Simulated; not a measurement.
A set of 12 reactions (isomerisation), with CCSD(T)/CBS values in kJ/mol:

```csv
reaction,ΔE
`C#CBCO` → `OCB1C=C1`,-24.0
`BC[S][GeH2][F]` → `FB(S)[CH2][GeH3]`,-176.9
`C#CO[SiH3]` → `[SiH3]C1=CO1`,223.5
`CO[SiH2][SiH2]N` → `C[SiH2]O[SiH2]N`,-246.6
`[NH2][AlH][SiH2][TeH]` → `[SiH3][NH][AlH][TeH]`,-97.2
`C[O][Ga][CH3]`• → `[CH3][Ga]([CH3])[O]`•,57.3
`[F][AlH][CH2][SiH3]` → `F[CH2][AlH][SiH3]`,321.0
`C=COBO` → `BC(=O)CO`,307.2
`B1NC[SiH2]1` → `C=NB[SiH3]`,38.0
`C=C=N[SiH](F)F` → `CC1=N[Si]1(F)F`,79.0
`C=C(S)CF` → `C=CC(F)S`,1.0
`C1CO[SiH2]N1` → `CC(=O)[SiH2]N`,88.5
```

Isolated molecules relaxed with PBE0-D4/def2-TZVP; ΔE leaves out vibrations. CBS: MP2 limit from def2 TZ/QZ plus the TZ coupled-cluster correction, frozen cores. DFT in def2-TZVPP. No spin–orbit coupling; open shells (•) take unrestricted orbitals. Elements past krypton have def2 core potentials. For Ga, Ge, Te outer-core shells are correlated without core-valence functions, which leaves a few kJ/mol of doubt a bond. Scalar relativity is left out up to krypton. One conformer a species, not always the lowest. Close contacts that the SMILES don't draw, and that count in the energies: O···B 1.73 Å in `BC(=O)CO`; Si···N 2.39 Å in `B1NC[SiH2]1`.

Question: Give the mean, mean absolute and largest difference (level minus CCSD(T)/CBS, kJ/mol) for: r2SCAN-D4, PBE0-D4, ωB97X-V, ωB97M-V, PBE, r2SCAN, MP2/def2-TZVPP, SCS-MP2/def2-TZVPP, CCSD(T)/def2-TZVPP, HF/def2-QZVPP, MP2/def2-QZVPP, SCS-MP2/def2-QZVPP, HF/CBS(def2), CCSD/CBS(def2). (An estimate is asked.)

Answer: the program gave:
```json
{"level": "r2SCAN-D4", "mean": "-4.4", "mean absolute": "8.8", "largest": "-19.5"}
{"level": "PBE0-D4", "mean": "-2.9", "mean absolute": "10.3", "largest": "-26.1"}
{"level": "ωB97X-V", "mean": "-2.8", "mean absolute": "7.3", "largest": "-20.8"}
{"level": "ωB97M-V", "mean": "-1.6", "mean absolute": "4.0", "largest": "-14.5"}
{"level": "PBE", "mean": "-6.4", "mean absolute": "19.1", "largest": "-37.5"}
{"level": "r2SCAN", "mean": "-4.4", "mean absolute": "8.9", "largest": "-19.5"}
{"level": "MP2/def2-TZVPP", "mean": "3.6", "mean absolute": "8.1", "largest": "22.3"}
{"level": "SCS-MP2/def2-TZVPP", "mean": "2.5", "mean absolute": "6.4", "largest": "15.6"}
{"level": "CCSD(T)/def2-TZVPP", "mean": "-1.7", "mean absolute": "2.6", "largest": "-5.9"}
{"level": "HF/def2-QZVPP", "mean": "2.1", "mean absolute": "20.4", "largest": "61.3"}
{"level": "MP2/def2-QZVPP", "mean": "4.8", "mean absolute": "8.8", "largest": "23.5"}
{"level": "SCS-MP2/def2-QZVPP", "mean": "3.7", "mean absolute": "7.0", "largest": "15.7"}
{"level": "HF/CBS(def2)", "mean": "2.2", "mean absolute": "20.4", "largest": "61.3"}
{"level": "CCSD/CBS(def2)", "mean": "1.5", "mean absolute": "3.6", "largest": "17.5"}
```

The largest T1 diagnostic in the set is 0.024, for `[SiH3]C1=CO1` (customary mark 0.02).

CCSD(T)/CBS is a level of theory with its own doubt, and the functionals carry their triple-zeta basis error, so these figures describe this set and don't rank the functionals.

Wall-clock times of runs on species here (8 to 14 atoms): PBE0-D4/def2-TZVPP single point (24 runs), 1.7 to 21 s each on 2 to 4 threads; wB97X-V/def2-TZVPP single point (24 runs), 3.2 to 49 s each on 2 to 4 threads; B97M-V/def2-TZVPP single point (13 runs), 3.7 to 19 s each on 2 to 4 threads; MP2/def2-QZVPP single point (24 runs), 12 to 57 s each on 2 to 4 threads, plus one NVIDIA H100 GPU for one of the runs; PBE0-D4/def2-TZVP relaxation (24 runs), 17 s to 2.9 min each on 2 to 4 threads, plus one NVIDIA H100 GPU for one of the runs; PBE0-D4/def2-TZVP vibrational analysis (13 runs), 80 s to 6.6 min each on 2 to 4 threads. They ran on various AMD EPYC, Arm Neoverse and Intel Xeon processors (where recorded). Some hosts and some GPUs were shared, and the program was a development build.
